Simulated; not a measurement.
The numbers below are computed, except where a source is named.
Pu+, 93 electrons, occupied as [Rn] 5f6 7s1. Code: a radial shooting solver on a logarithmic mesh with Libxc functionals. Model: Dirac Kohn-Sham, PBE, spin-unpolarised, spherical densities, finite nucleus; open shells are shared between the two j in proportion to 2j + 1; Fermi nuclear charge, rms radius 5.8948 fm.

Spin-orbit splittings of the eigenvalues, e(l+1/2) - e(l-1/2), with zeta = 2 splitting/(2l+1) and mean radii in bohr:

| shell | occ. | splitting (eV) | zeta (eV) | <r> j=l-1/2 | <r> j=l+1/2 |
|---|---|---|---|---|---|
| 2p | 6 | 4261 | 2841 | 0.04413 | 0.05463 |
| 3p | 6 | 987.3 | 658.2 | 0.1336 | 0.1525 |
| 3d | 10 | 198.0 | 79.19 | 0.1313 | 0.1369 |
| 4p | 6 | 260.2 | 173.4 | 0.3070 | 0.3439 |
| 4d | 10 | 47.54 | 19.02 | 0.3398 | 0.3508 |
| 4f | 14 | 12.62 | 3.606 | 0.3379 | 0.3433 |
| 5p | 6 | 63.14 | 42.09 | 0.6642 | 0.7436 |
| 5d | 10 | 9.389 | 3.756 | 0.8282 | 0.8564 |
| 5f | 6 | 1.021 | 0.2916 | 1.388 | 1.446 |
| 6p | 6 | 9.867 | 6.578 | 1.593 | 1.849 |
| 6d | 0 | 0.5405 | 0.2162 | 2.986 | 3.160 |
| 7p | 0 | 0.9032 | 0.6022 | 4.683 | 5.319 |

Run time: the calculation behind this took 0.2 s of wall time on one thread (processor not recorded).
